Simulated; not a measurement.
Start from `C[Si](O)(F)[TeH]` and change one atom or group to get `O[SiH](F)[TeH]`.

PBE0-D4/def2-TZVP geometries, multiplicity 1. Each molecule was computed in one conformer, which needn't be the lowest.

Elements past krypton have def2 core potentials.

```csv
property,`C[Si](O)(F)[TeH]`
LUMO energy (ωB97M-V/def2-TZVPP) / eV,1.22
HOMO–LUMO gap (PBE/def2-TZVPP) / eV,4.15
LUMO energy (PBE/def2-TZVPP) / eV,-1.42
HOMO–LUMO gap (PBE0/def2-TZVPP) / eV,6.02
size of the dipole moment (PBE/def2-TZVPP) / D,0.71
HOMO energy (PBE0/def2-TZVPP) / eV,-6.63
```

Q: Give the same properties after the change, and the shifts. (An estimate is asked.)

A: Computed: 
| property | `O[SiH](F)[TeH]` | shift |
| --- | --- | --- |
| LUMO energy (ωB97M-V/def2-TZVPP) / eV | 1.00 | -0.22 |
| HOMO–LUMO gap (PBE/def2-TZVPP) / eV | 4.13 | -0.02 |
| LUMO energy (PBE/def2-TZVPP) / eV | -1.65 | -0.23 |
| HOMO–LUMO gap (PBE0/def2-TZVPP) / eV | 5.99 | -0.03 |
| size of the dipole moment (PBE/def2-TZVPP) / D | 1.10 | 0.39 |
| HOMO energy (PBE0/def2-TZVPP) / eV | -6.83 | -0.20 |

Dipoles are sizes alone; their direction can turn.

Spin–orbit coupling is left out; it splits and shifts lone-pair levels of the heavy atoms by tenths of an eV.

Positive LUMOs are unbound, so they and the gaps depend on the basis.

Wall times of runs on species here (7 to 10 atoms): PBE0-D4/def2-TZVPP single point (2 runs), 2.5 to 3.2 s each on 2 to 4 threads; B97M-V/def2-TZVPP single point, 10 s on 2 threads; PBE0-D4/def2-TZVP relaxation (2 runs), 35 to 43 s each on 2 to 4 threads; PBE0-D4/def2-TZVP vibrational analysis, 1.7 min on 2 threads. They ran on AMD EPYC 9R14 or Arm Neoverse V2. The hosts were shared, and the program was a development build.
